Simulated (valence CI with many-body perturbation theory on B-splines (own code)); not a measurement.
Results of a calculation; reference values are marked as such.
Cm81+: what the settings do

Method: relativistic CI+MBPT: five valence electrons over a frozen Dirac-Fock core [Ne], a basis of 6 s, 6 p, 5 d, 3 f, 1 g functions for each j, with the one-electron correlation potential Σ1, the two-electron term Σ2, the three-electron term Σ3, Breit, model QED; selected CI, second order for the rest, scaled by the run's own slope (own B-spline code, finite nucleus).

No measured spectrum was set against this ion. As an estimate, large intervals hold to a few tenths of a per cent, small ones and those within an open d or f shell to about a per cent. Among the levels kept, up to 810 cm⁻¹ of a level comes from second order outside the variational space, and about a tenth of that is noise between levels of different J, which matters for small intervals.

The reference run has the lowest level (3s^2 3p1/2^2 3p3/2) J=3/2 and an ionisation energy of 11272.2 eV. Its largest variational space holds 10000 state functions.

Levels are named by their leading jj configuration (3d3/2^4 stands for four electrons in 3d with j = 3/2), which in mixed levels can hold well under half, so a name can repeat and another be missing. Letters in brackets count levels of one name in rising energy.

Changed runs:
A. highest l with Σ1, explicit Σ2 and valence Breit (higher l get mean screening factors) 3 → 2; screening of Σ1 on → off
B. QED terms on → off; averaging of valence orbitals over low configurations on → off
C. selection threshold (hartree) 2e-08 → 1e-06; scale of Σ1 1 → 0; scale of Σ2 1 → 0; three-electron term on → off
D. start configuration 3s2 3p3 → 3s2 3p4 (bad on purpose)

Excitation energies of the reference run in cm⁻¹, and shifts in cm⁻¹:

```csv
Level,Reference,A,B,C
(3s^2 3p1/2^2 3d3/2) J=3/2,2599580,+263,+24645,+7704
(3s^2 3p1/2^2 3d5/2) J=5/2,4935880,+260,+19578,+7710
(3s^2 3p1/2 3p3/2^2) J=3/2,10240600,-43,-3687,-6337
(3s^2 3p1/2 3p3/2^2) J=5/2,10361300,+0.8,-3600,-5701
(3s^2 3p1/2 3p3/2^2) J=1/2,10539500,+40,-3537,-5101
(3s 3p1/2^2 3p3/2^2) J=5/2,12427000,-84,+83473,-2783
(3s^2 3p1/2 3p3/2 3d3/2) J=3/2 [a],12681700,+79,+48752,-542
(3s 3p1/2^2 3p3/2^2) J=1/2,12760000,+55,,-1045
(3s^2 3p1/2 3p3/2 3d3/2) J=5/2 [a],12794700,+112,+22114,+771
(3s^2 3p1/2 3p3/2 3d3/2) J=1/2 [a],12846000,+90,+32669,+898
(3s^2 3p1/2 3p3/2 3d3/2) J=3/2 [b],12865600,+91,+35844,+1377
(3s^2 3p1/2 3p3/2 3d3/2) J=7/2,12923900,+154,+20851,+1180
Ionisation energy (eV),11272.2,-0.0076,+2.5,-0.6
```

A blank means that the level has no clear partner in that run.

Run D: It gave no result: the electrons of core and valence do not add up to the charge. The program said: "core and valence hold 16 electrons, the ion has 15".

Time and hardware: 4 of the runs behind this needed 14 to 18 s of wall time each, on one thread of Intel Xeon Platinum 8375C (Ice Lake). The hosts were shared, so the times are rough.
